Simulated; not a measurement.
## Nudged elastic band run: ClFHOZn

Input file:

```yaml
crystal:
  periodic: [false, false, false]
  atoms:
    - { symbol: Zn, position_ang: [-0.018423, 0.066357, 0.688259] }
    - { symbol: Cl, position_ang: [0.417572, -1.504052, 2.406653] }
    - { symbol: O, position_ang: [-0.079861, 0.287654, -1.070731] }
    - { symbol: H, position_ang: [0.138841, -0.500087, -1.578374] }
    - { symbol: F, position_ang: [-0.203428, 0.732728, 2.417093] }
magnetization:
  spin_polarized: true
  initial_magnetization: 1
basis:
  gaussian: { orbitals: def2-SVP }
hamiltonian:
  xc: pbe0
neb:
  order_check: false
  images: 5
  f_tol: 0.05
  max_iterations: 60
  final_atoms:
    - { symbol: Zn, position_ang: [0.04807294, -0.17316761, 0.66651777] }
    - { symbol: Cl, position_ang: [0.39747107, -1.4316469, 2.62519302] }
    - { symbol: O, position_ang: [0.1220674, -0.43965871, -1.08865821] }
    - { symbol: H, position_ang: [-0.09713166, 0.34985701, -1.59501652] }
    - { symbol: F, position_ang: [-0.21577874, 0.77721621, 2.25486394] }
  initial_path:
    images:
      - { positions_ang: [[-0.018423, 0.066357, 0.688259], [0.417572, -1.504052, 2.406653], [-0.079861, 0.287654, -1.070731], [0.138841, -0.500087, -1.578374], [-0.203428, 0.732728, 2.417093]] }
      - { positions_ang: [[-0.01613657, 0.058122, 0.46425198], [0.29150572, -1.04997402, 2.43741766], [-0.069301, 0.24961738, -1.30332759], [0.15885318, -0.57216837, -1.77806285], [-0.11022033, 0.397003, 3.0426208]] }
      - { positions_ang: [[-0.01385015, 0.04988701, 0.24024496], [0.16543945, -0.59589603, 2.46818232], [-0.058741, 0.21158076, -1.53592418], [0.17886535, -0.64424973, -1.9777517], [-0.01701265, 0.06127799, 3.6681486]] }
      - { positions_ang: [[-0.01156372, 0.04165201, 0.01623794], [0.03937317, -0.14181805, 2.49894698], [-0.048181, 0.17354415, -1.76852077], [0.19887753, -0.7163311, -2.17744056], [0.07619502, -0.27444701, 4.2936764]] }
      - { positions_ang: [[0.00831517, -0.02995453, 0.23299788], [0.15873914, -0.571761, 2.54102899], [0.00856847, -0.03085681, -1.54189991], [0.1002078, -0.36093506, -1.98329921], [-0.02112957, 0.0761074, 3.61407225]] }
      - { positions_ang: [[0.02819405, -0.10156107, 0.44975782], [0.2781051, -1.00170395, 2.58311101], [0.06531793, -0.23525776, -1.31527906], [0.00153807, -0.00553903, -1.78915787], [-0.11845416, 0.4266618, 2.9344681]] }
      - { positions_ang: [[0.04807294, -0.17316761, 0.66651777], [0.39747107, -1.4316469, 2.62519302], [0.1220674, -0.43965871, -1.08865821], [-0.09713166, 0.34985701, -1.59501652], [-0.21577874, 0.77721621, 2.25486394]] }
```

Command:

```bash
$ dft run input.yaml --threads 2 --pin off --max-ram 3072MiB --backend cpu --events-out ev --progress --plain --runs-dir out
```

Output, in part (warnings, iteration lines, the closing report on the highest movable image, with atoms numbered from 0):

```
NEB end point (image 0): max|allowed force component| = 2.228e-2 eV/Å (the criterion of neb.relax_end_points is 1.000e-2)
NEB end point (image 6): max|allowed force component| = 2.920e-2 eV/Å (the criterion of neb.relax_end_points is 1.000e-2)
NEB iter   1: max|band force component| = 1.316e2 eV/Å  barrier→ = 22.1174 eV  barrier← = 22.1054 eV  Δτ_max = 0.2000 Å  (281 SCF iters)
NEB iter   2: max|band force component| = 5.101e1 eV/Å  barrier→ = 10.4990 eV  barrier← = 10.4870 eV  Δτ_max = 0.1982 Å  (211 SCF iters)
NEB iter   3: max|band force component| = 2.817e1 eV/Å  barrier→ = 6.3599 eV  barrier← = 6.3478 eV  Δτ_max = 0.2000 Å  (235 SCF iters)
NEB iter   4: max|band force component| = 9.199e0 eV/Å  barrier→ = 4.3632 eV  barrier← = 4.3511 eV  Δτ_max = 0.1945 Å  (221 SCF iters)
NEB iter   5: max|band force component| = 4.248e0 eV/Å  barrier→ = 3.4356 eV  barrier← = 3.4235 eV  Δτ_max = 0.2000 Å  (206 SCF iters)
NEB iter   6: max|band force component| = 4.510e0 eV/Å  barrier→ = 2.7150 eV  barrier← = 2.7029 eV  Δτ_max = 0.1012 Å  (213 SCF iters)
NEB iter   7: max|band force component| = 3.481e0 eV/Å  barrier→ = 1.8594 eV  barrier← = 1.8473 eV  Δτ_max = 0.0977 Å  (219 SCF iters)
NEB iter   8: max|band force component| = 2.772e0 eV/Å  barrier→ = 1.4318 eV  barrier← = 1.4197 eV  Δτ_max = 0.1005 Å  (216 SCF iters)
NEB iter   9: max|band force component| = 2.413e0 eV/Å  barrier→ = 1.0780 eV  barrier← = 1.0660 eV  Δτ_max = 0.1004 Å  (225 SCF iters)
NEB iter  10: max|band force component| = 1.188e0 eV/Å  barrier→ = 1.0139 eV  barrier← = 1.0019 eV  Δτ_max = 0.2000 Å  (219 SCF iters)
NEB iter  11: max|band force component| = 2.226e0 eV/Å  barrier→ = 0.9431 eV  barrier← = 0.9310 eV  Δτ_max = 0.1003 Å  (216 SCF iters)
NEB iter  12: max|band force component| = 1.316e0 eV/Å  barrier→ = 0.8894 eV  barrier← = 0.8774 eV  Δτ_max = 0.2000 Å  (214 SCF iters)
NEB iter  13: max|band force component| = 1.374e0 eV/Å  barrier→ = 0.7813 eV  barrier← = 0.7692 eV  Δτ_max = 0.2000 Å  (216 SCF iters)
NEB iter  14: max|band force component| = 2.093e0 eV/Å  barrier→ = 0.5029 eV  barrier← = 0.4908 eV  Δτ_max = 0.1001 Å  (221 SCF iters)
NEB iter  15: max|band force component| = 1.792e0 eV/Å  barrier→ = 0.3520 eV  barrier← = 0.3399 eV  Δτ_max = 0.1005 Å  (216 SCF iters)
NEB iter  16: max|band force component| = 1.657e0 eV/Å  barrier→ = 0.2261 eV  barrier← = 0.2141 eV  Δτ_max = 0.2000 Å  (214 SCF iters)
NEB iter  17: max|band force component| = 1.153e0 eV/Å  barrier→ = 0.1136 eV  barrier← = 0.1015 eV  Δτ_max = 0.2000 Å  (208 SCF iters)
NEB iter  18: max|band force component| = 5.494e-1 eV/Å  barrier→ = 0.0810 eV  barrier← = 0.0690 eV  Δτ_max = 0.1362 Å  (210 SCF iters)
NEB iter  19: max|band force component| = 8.108e-1 eV/Å  barrier→ = 0.0804 eV  barrier← = 0.0684 eV  Δτ_max = 0.0399 Å  (209 SCF iters)
NEB iter  20: max|band force component| = 2.849e-1 eV/Å  barrier→ = 0.0627 eV  barrier← = 0.0507 eV  CI = image 4  Δτ_max = 0.0687 Å  (209 SCF iters)
NEB iter  21: max|band force component| = 1.916e-1 eV/Å  barrier→ = 0.0486 eV  barrier← = 0.0366 eV  CI = image 4  Δτ_max = 0.0686 Å  (220 SCF iters)
NEB iter  22: max|band force component| = 1.278e-1 eV/Å  barrier→ = 0.0443 eV  barrier← = 0.0323 eV  CI = image 3  Δτ_max = 0.0549 Å  (210 SCF iters)
NEB iter  23: max|band force component| = 4.299e-2 eV/Å  barrier→ = 0.0436 eV  barrier← = 0.0316 eV  CI = image 3  Δτ_max = 0.0000 Å  (500 SCF iters)
Total energy: -65692.03960608 eV, -2414.1379278598 hartree
Atom 0 at    -0.061834    -0.060101     0.692090 Å, force     0.001185    -0.002047    -0.042696 eV/Å
Atom 1 at     0.310344    -1.626822     2.433107 Å, force     0.005199    -0.020933     0.017799 eV/Å
Atom 2 at    -0.409861    -0.029735    -1.049920 Å, force    -0.011022     0.004633    -0.010391 eV/Å
Atom 3 at     0.359806     0.121868    -1.607258 Å, force     0.005341    -0.002605     0.001213 eV/Å
Atom 4 at     0.056246     0.677390     2.394881 Å, force    -0.000704     0.020952     0.034076 eV/Å
Dipole moment:     0.294318    -0.022101    -0.194191 e Å
```

The forces met the threshold. A vibrational analysis at the climbing image gives one clearly imaginary mode, 174i cm⁻¹: a first-order saddle point.

Final band:

| image | path coordinate (Å) | energy (kcal/mol) |
| --- | --- | --- |
| 0 | 0.00 | 0.0 |
| 1 | 0.29 | 0.2 |
| 2 | 0.59 | 0.7 |
| 3 | 0.88 | 1.0 |
| 4 | 1.17 | 0.8 |
| 5 | 1.45 | 0.5 |
| 6 | 1.73 | 0.3 |

Run time: 3.4 min on 2 threads of Intel(R) Xeon(R) 6975P-C (Granite Rapids), on a shared host, peak memory 0.3 GiB.
